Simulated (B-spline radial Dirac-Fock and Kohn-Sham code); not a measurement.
# Conversion-electron coefficients: Hs, 1000 keV

Z = 108 (hassium), transition energy 1000 keV. These are calculated numbers from a radial B-spline solver; the model is a Dirac-Hartree-Slater potential of the neutral atom with a Latter tail (no hole, which puts coefficients of high multipoles low close above an edge), finite nucleus with surface currents. Subshells that would emit electrons below 1 keV are left out.

The run's input, task.json:

```json
{"items": [{
  "Z": 108,
  "q": 0,
  "cfg": [[1, 0, 2], [2, 0, 2], [2, 1, 6], [3, 0, 2], [3, 1, 6], [3, 2, 10], [4, 0, 2], [4, 1, 6], [4, 2, 10], [4, 3, 14], [5, 0, 2], [5, 1, 6], [5, 2, 10], [5, 3, 14], [6, 0, 2], [6, 1, 6], [6, 2, 6], [7, 0, 2]],
  "A": 269,
  "rrms": 5.9666,
  "do": "conversion",
  "gamma": [1000],
  "edges": {"K": 174087.47, "L1": 34852.36, "L2": 33946.07, "L3": 25036.12, "M1": 9268.73, "M2": 8820.56, "M3": 6679.22, "M4": 5963.47, "M5": 5579.51, "N1": 2600.99, "N2": 2382.17, "N3": 1778.35, "N4": 1432.46, "N5": 1330.66, "N6": 874.4, "N7": 844.68, "O1": 650.63, "O2": 554.22, "O3": 385.82, "O4": 243.76, "O5": 219.25, "P1": 110.65, "P2": 77.63}
}]}
```

Launch: `python xray2_run.py task.json out`

```
subshell  electron energy (keV)        E1        E4        M1        M3        M5
       K                 825.91   0.00550    0.0750     0.119     0.332     0.697
      L1                 965.15  0.000900    0.0293    0.0241    0.0988     0.320
      L2                 966.05  0.000196    0.0466   0.00481    0.0283     0.133
      L3                 974.96  4.81e-05   0.00240  5.08e-05   0.00539    0.0824
      M1                 990.73  0.000214   0.00816   0.00595    0.0260    0.0910
      M2                 991.18  5.27e-05    0.0137   0.00134   0.00823    0.0406
      M3                 993.32  1.41e-05  0.000763  1.51e-05   0.00175    0.0282
      M4                 994.04  1.98e-07  4.80e-05  2.42e-07  3.85e-05  0.000878
      M5                 994.42  2.64e-07  1.06e-05  2.21e-07  2.53e-06  0.000267
   total                          0.00703     0.185     0.158     0.515      1.46
```

Question: For a pure E4 transition, what fraction of decays emits a photon?

Answer: 1/(1 + α) = 0.844 with the total α = 0.185; the total includes the outer subshells that are not listed.
